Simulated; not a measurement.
Reaction (ligand exchange at the Si–O bond): `[SiH3][O][Cd][Cl]` + `C=CNC` → `C=CN(C)[SiH3]` + `[OH][Cd][Cl]`

Calculated with an electronic-structure code (gas phase, PBE0-D4/def2-TZVP geometries, no zero-point term in ΔE). CBS: MP2 limit from def2 TZ/QZ plus the TZ coupled-cluster correction, frozen cores. Functionals use def2-TZVPP. Elements past krypton have def2 core potentials. For Cd outer-core shells are correlated without core-valence functions, which leaves a few kJ/mol of doubt a bond. Each species was taken in one conformer, which may not be the lowest.

```
          level  ΔE (kcal/mol)
         B2PLYP           13.5
            PBE           11.4
      CAM-B3LYP           14.3
CCSD/def2-TZVPP           13.5
```

**Question.** What does CCSD(T)/CBS give? (Best estimate.)

**Answer.** The program gave: +11.6 kcal/mol. The listed levels differ from it by 1.9, -0.2, 2.7, 1.9 kcal/mol.

Largest T1 diagnostic among the species: 0.015.

Leaving LDA and LC-ωPBE aside and taking each functional with its dispersion term where it has one, the values, not all of them listed here, spread over 5.3 kcal/mol, from revPBE-D4 to BHLYP-D4. LDA lies −2.5 kcal/mol from PBE without D4. From BLYP to BHLYP (50 % exact exchange), in def2-TZVPP and without D4, ΔE moves by +2.1 kcal/mol. At CCSD(T), def2-SVP lies +2.8 kcal/mol from the extrapolated value and def2-TZVPP +0.9 kcal/mol.

CCSD(T)/CBS has its own doubt, a few kJ/mol and more with outer-core shells, so smaller differences from it don't rank the levels.

Wall times of runs on species here (4 to 14 atoms): revPBE-D4/def2-TZVPP single point (4 runs), 1.6 to 2.8 s each; PBE0-D4/def2-TZVPP single point (4 runs), 1.9 to 3.5 s each; CCSD(T)/def2-SVP single point (4 runs), 1.5 to 6 s each; CCSD(T)/def2-TZVPP single point (4 runs), 17 s to 2.9 min each. They ran on 2 to 4 threads of Arm Neoverse V1 or Intel Xeon Platinum 8259CL (where recorded). Some hosts were shared, so the times are rough. The program was a development build.
